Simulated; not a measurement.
Someone proposes this structure and relaxes it. SbF4 (intended: SMILES [F][Sb]([F])([F])[F]), bond Sb1-F3 stretched by 1.4 A.

```xyz
5

Sb     0.1292    -0.5818     0.1561
F      1.8791    -0.1227    -0.7649
F      0.1700     2.1992     2.1858
F     -0.7176     0.5090    -1.1396
F     -1.4606    -2.0039    -0.4375
```
Charge 0, spin multiplicity 2.

Task: Where does a relaxation with PBE0/def2-TZVP with def2 ECPs, unrestricted take it?

Result: After 15 energy evaluations the energy has fallen by 72.9 kcal/mol and the intended bonds are there. Against the start: Newly counted as bonds: Sb1–F3 (3.44 → 1.92 Å). The end point (C2v): minimum.

Final geometry:
Distances (Å): Sb1–F2 1.862, Sb1–F3 1.924, Sb1–F4 1.862, Sb1–F5 1.924; angles (°): F2–Sb1–F3 95.5, F2–Sb1–F4 99.3, F2–Sb1–F5 95.5, F3–Sb1–F4 95.5, F3–Sb1–F5 163.0, F4–Sb1–F5 95.5.

At the end point <S²> = 0.76. Spin–orbit coupling is left out, which matters for heavy atoms. Bonds are judged by distance (1.2 times the sum of covalent radii, 1.32 for bridging hydrogen, 1.5 where pieces are held stiffly; atoms across a flat four-ring of two O, N, S or halogen bridges, and doubly bridged s-block atoms, are not joined).
